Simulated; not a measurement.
C$_{2}$H$_{8}$O$_{2}$Si, SMILES `CO[SiH2]OC` at its PBE0-D4/def2-TZVP geometry, where that method's forces vanish. The species carries charge 0 and has multiplicity 1.

```xyz
13

C    -1.5073   -1.1586   -1.2108
O    -0.2368   -0.6403   -0.9026
Si    0.4858   -0.7267    0.5642
O     1.5614    0.4883    0.7019
C     1.2059    1.8509    0.6230
H    -1.4492   -2.2240   -1.4569
H    -1.8981   -0.6254   -2.0796
H    -2.2117   -1.0317   -0.3800
H    -0.5883   -0.6227    1.5960
H     1.2724   -1.9702    0.7281
H     0.9177    2.1230   -0.3965
H     2.0719    2.4466    0.9150
H     0.3760    2.0908    1.2981
```

(1) What forces (eV/Å) does PBE-D4/def2-TZVPP give on these atoms? (Estimate.)

## Answers

(1) Computed: 
```
C1  -0.205 -0.083 -0.052
O2   0.235  0.210 -0.357
Si3 -0.097 -0.286  0.289
O4   0.504 -0.134  0.070
C5  -0.062  0.224 -0.010
H6  -0.013 -0.236 -0.060
H7  -0.100  0.106 -0.194
H8  -0.172  0.017  0.175
H9  -0.136  0.007  0.127
H10  0.115 -0.131  0.026
H11 -0.067  0.085 -0.219
H12  0.185  0.145  0.061
H13 -0.186  0.075  0.143
```

Wall-clock times of runs on this molecule (13 atoms): PBE0-D4/def2-TZVPP single point, 12 s; PBE-D4/def2-TZVPP single point, 14 s; PBE0-D4/def2-TZVP relaxation, 54 s. They ran on one NVIDIA H100 GPU, with 2 threads of AMD EPYC 7R13. The hosts and some GPUs were shared with other jobs. The program was a development build.
